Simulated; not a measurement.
System: SnOFH₂, charge 0, doublet. SnOFH2 (SMILES [O][SnH2][F], doublet).
B3LYP-D3(BJ)/def2-TZVP minimum from the program:
```
Sn
F 1 1.9311
O 1 1.9883 2 106.43
H 1 1.6989 2 105.78 3 -114.56
H 1 1.6989 4 122.15 2 120.76
```
Charge 0, spin multiplicity 2.

Total energies in def2-SVP, 19 correlated electrons, 11 frozen orbitals. UHF or UKS for unpaired electrons; spin-orbit terms are left out. Cores are frozen in correlated methods (noble-gas shells, and filled d and f shells in the p block). Past Kr the def2 sets carry scalar-relativistic core potentials. Spin-orbit terms, left out, reach several kcal/mol for Br and I, and more for heavier atoms.

| method | program | energy (Eh) | minus CCSDT(Q) (mEh) |
|---|---|---|---|
| HF | unnamed code | -388.62973 | 452.23 |
| MP2 | unnamed code | -389.04540 | 36.55 |
| CCSD | unnamed code | -389.07227 | 9.68 |
| CCSD(T) | unnamed code | -389.07988 | 2.08 |
| CCSDT(Q) | unnamed code | -389.08195 | 0.00 |

Rough core times of the program's runs on a shared machine: CCSD(T) 70 s, CCSDT(Q) 8 min.
